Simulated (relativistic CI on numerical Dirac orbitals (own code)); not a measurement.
Slater and spin-orbit integrals, Pa32+

Method of calculation: Dirac-Coulomb-Breit CI, KLI orbitals optimised for each configuration, model QED, unscaled Slater integrals (own radial code, finite nucleus).

Slater integrals F^k, G^k are unscaled and averaged over j, outside the closed core [Ar] 3d10; ζ comes from projecting the Hamiltonian with its Breit term on Σ l·s of the shell.

- 4s²4p⁶4d¹⁰4f¹³: ζ(4f) = 24495 cm⁻¹; <r>(4f) = 0.3416, <r^2>(4f) = 0.1346 (bohr units).
- 4s²4p⁶4d¹⁰4f¹²5s: F^2(4f,4f) = 306900, F^4(4f,4f) = 199410, F^6(4f,4f) = 145610, ζ(4f) = 24945, G^3(4f,5s) = 44256 cm⁻¹; <r>(4f) = 0.3392, <r^2>(4f) = 0.1326, <r>(5s) = 0.6092, <r^2>(5s) = 0.4137 (bohr units).
- 4s²4p⁶4d⁹4f¹⁴: ζ(4d) = 134840 cm⁻¹; <r>(4d) = 0.3533, <r^2>(4d) = 0.1432 (bohr units).

Averages of the first 10 configurations, taken without configuration mixing, which lowers the lowest level and can move excited configurations by several eV; other configurations of the list can lie among them:

| Configuration | Parity | States | Average energy above the lowest level (eV) |
| --- | --- | --- | --- |
| 4s²4p⁶4d¹⁰4f¹³ | odd | 14 | 4.6 |
| 4s²4p⁶4d¹⁰4f¹²5s | even | 182 | 171.2 |
| 4s²4p⁶4d⁹4f¹⁴ | even | 10 | 367.7 |
| 4s²4p⁶4d¹⁰4f¹¹5s² | odd | 364 | 350.1 |
| 4s²4p⁶4d¹⁰4f¹²5p | odd | 546 | 286.8 |
| 4s²4p⁶4d¹⁰4f¹¹5s5p | even | 4368 | 462.3 |
| 4s²4p⁶4d¹⁰4f¹¹5p² | odd | 5460 | 581.6 |
| 4s²4p⁶4d¹⁰4f¹²5d | even | 910 | 424.7 |
| 4s²4p⁵4d¹⁰4f¹⁴ | odd | 6 | 726.0 |
| 4s²4p⁶4d¹⁰4f¹¹5s5d | odd | 7280 | 603.3 |

The run behind this needed 3.1 s on one thread (processor not recorded).
